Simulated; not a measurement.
`CO[SiH2][GeH3]` + CH₃NH₂ → `C[NH][GeH3]` + `CO[SiH3]` at 400 K and 1 bar (cleavage of the Ge–Si bond).

Computed with an electronic-structure code on PBE0-D4/def2-TZVP structures; ΔE is electronic, products minus reactants. CBS: MP2 limit from def2 TZ/QZ plus the TZ coupled-cluster correction, frozen cores. For Ge outer-core shells are correlated without core-valence functions, which leaves a few kJ/mol of doubt a bond. Scalar relativity is left out up to krypton. One conformer a species, not always the lowest.

```csv
species,CCSD(T)/CBS energy (Eh),H − E (kJ/mol),S (J/(mol·K))
`CO[SiH2][GeH3]`,-2483.24690,253.9,414.1
CH₃NH₂,-95.75281,185.4,256.0
`C[NH][GeH3]`,-2173.06430,229.8,337.7
`CO[SiH3]`,-405.93001,201.0,323.1
```

H − E and S are ideal-gas, rigid-rotor, harmonic terms from PBE0-D4/def2-TZVP, for one conformer and one mirror image of each species. 1 Eh = 2625.50 kJ/mol, R = 8.31446 J/(mol·K).

Q: By hand: ΔE, ΔH, ΔS and ΔG.

A: ΔE = (-2173.06430) + (-405.93001) − (-2483.24690) − (-95.75281) = 0.00540 Eh = 14.2 kJ/mol. Δ(H − E) = 229.8 + 201.0 − 253.9 − 185.4 = -8.5, so ΔH = 5.7 kJ/mol. ΔS = 337.7 + 323.1 − 414.1 − 256.0 = -9.3 J/(mol·K). ΔG = 5.7 − 400 × (-9.3)/1000 = 9.4 kJ/mol.

Q: By hand: the equilibrium constant, and the temperature at which ΔG would vanish if ΔH and ΔS stayed fixed.

A: log₁₀ K = −ΔG/(RT ln 10) = -1.2. ΔH and −TΔS have one sign here, so there is no such temperature. One of them is within its doubt of zero, so this could turn.

TΔS isn't small against ΔH here. A doubt of 5 kJ/mol in ΔE shifts log₁₀ K by 0.7 here. Other conformers and mirror images would add mixing entropy, several J/(mol·K) or more a flexible species. Modes under 60 cm⁻¹, often nearly free rotors, make the harmonic entropy too high. These are equilibria of isolated gas molecules and say nothing of rates. Largest T1 diagnostic: 0.012 (customary marks: 0.02 for closed shells, 0.045 for open ones).

Wall times of runs on species here (7 to 12 atoms): PBE0-D4/def2-TZVP relaxation (4 runs), 4.4 to 44 s each; PBE0-D4/def2-TZVP vibrational analysis (4 runs), 25 s to 2.8 min each. They ran on 2 to 4 threads of Arm Neoverse V1 (where recorded). Some hosts were shared, and the program was a development build.
